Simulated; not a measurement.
Reaction (formal exchange of groups at the Si–B bond): `CB[SiH](C)S` + `C=C` → `C=C[SiH](C)S` + `BC`

Computed with an electronic-structure code on PBE0-D4/def2-TZVP structures; ΔE is electronic, products minus reactants. CCSD(T)/CBS adds triple-zeta CCSD(T) − MP2 to the extrapolated MP2 energy (def2 sets, frozen cores). This one scheme is used for every species. DFT in def2-TZVPP. Each species was taken in one conformer, which may not be the lowest. Close contacts that the SMILES don't draw, and that count in the energies: S···B 2.12 Å in `CB[SiH](C)S`.

```json
{"level": "LDA (SPW92)", "ΔE (kcal/mol)": "3.9", "difference from CCSD(T)/CBS": "10.4"}
{"level": "revPBE-D4", "ΔE (kcal/mol)": "-0.1", "difference from CCSD(T)/CBS": "6.4"}
{"level": "r2SCAN-D4", "ΔE (kcal/mol)": "-3.7", "difference from CCSD(T)/CBS": "2.8"}
{"level": "B97M-V", "ΔE (kcal/mol)": "-4.5", "difference from CCSD(T)/CBS": "2.0"}
{"level": "r2SCAN0-D4", "ΔE (kcal/mol)": "-5.1", "difference from CCSD(T)/CBS": "1.4"}
{"level": "CAM-B3LYP-D4", "ΔE (kcal/mol)": "-8.7", "difference from CCSD(T)/CBS": "-2.2"}
{"level": "PBE-QIDH", "ΔE (kcal/mol)": "-5.2", "difference from CCSD(T)/CBS": "1.3"}
{"level": "PBE", "ΔE (kcal/mol)": "-0.1", "difference from CCSD(T)/CBS": "6.4"}
{"level": "revPBE", "ΔE (kcal/mol)": "-1.7", "difference from CCSD(T)/CBS": "4.8"}
{"level": "BLYP", "ΔE (kcal/mol)": "-6.4", "difference from CCSD(T)/CBS": "0.1"}
{"level": "r2SCANh", "ΔE (kcal/mol)": "-4.4", "difference from CCSD(T)/CBS": "2.1"}
{"level": "CCSD(T)/def2-SVP", "ΔE (kcal/mol)": "-3.4", "difference from CCSD(T)/CBS": "3.1"}
{"level": "SCS-MP2/def2-TZVPP", "ΔE (kcal/mol)": "-8.5", "difference from CCSD(T)/CBS": "-2.0"}
{"level": "CCSD/def2-TZVPP", "ΔE (kcal/mol)": "-8.4", "difference from CCSD(T)/CBS": "-1.9"}
{"level": "MP2/def2-QZVPP", "ΔE (kcal/mol)": "-6.3", "difference from CCSD(T)/CBS": "0.2"}
{"level": "MP2/CBS(def2)", "ΔE (kcal/mol)": "-6.4", "difference from CCSD(T)/CBS": "0.1"}
{"level": "CCSD(T)/CBS", "ΔE (kcal/mol)": "-6.5", "difference from CCSD(T)/CBS": "0"}
```

Largest T1 diagnostic among the species: 0.011.

In def2-TZVPP, CCSD(T) changes the Hartree–Fock value by +14.3 kcal/mol (the triples alone add +2.2 kcal/mol) and MP2 changes it by +14.4 kcal/mol. From r2SCAN to r2SCAN0 (25 % exact exchange), in def2-TZVPP and without D4, ΔE moves by −1.5 kcal/mol.

CCSD(T)/CBS has its own doubt, a few kJ/mol and more with outer-core shells, so smaller differences from it don't rank the levels.

Wall-clock times of runs on species here (6 to 14 atoms): revPBE-D4/def2-TZVPP single point (4 runs), 0.45 to 4.7 s each on 2 to 4 threads; CAM-B3LYP-D4/def2-TZVPP single point (4 runs), 0.75 to 8 s each on 2 to 4 threads; r2SCAN-D4/def2-TZVPP single point (4 runs), 1.1 to 11 s each on 2 to 4 threads; CCSD(T)/def2-QZVPP single point (2 runs), 6.5 to 7 s each on one NVIDIA H100 GPU, with 2 threads; PBE0-D4/def2-TZVP relaxation (4 runs), 2.9 to 48 s each on 2 to 4 threads; CCSD(T)/def2-TZVPP single point (4 runs), 2.7 s to 16 min each on 2 to 4 threads. They ran on various AMD EPYC and Arm Neoverse processors (where recorded). Some hosts and some GPUs were shared, and the program was a development build.
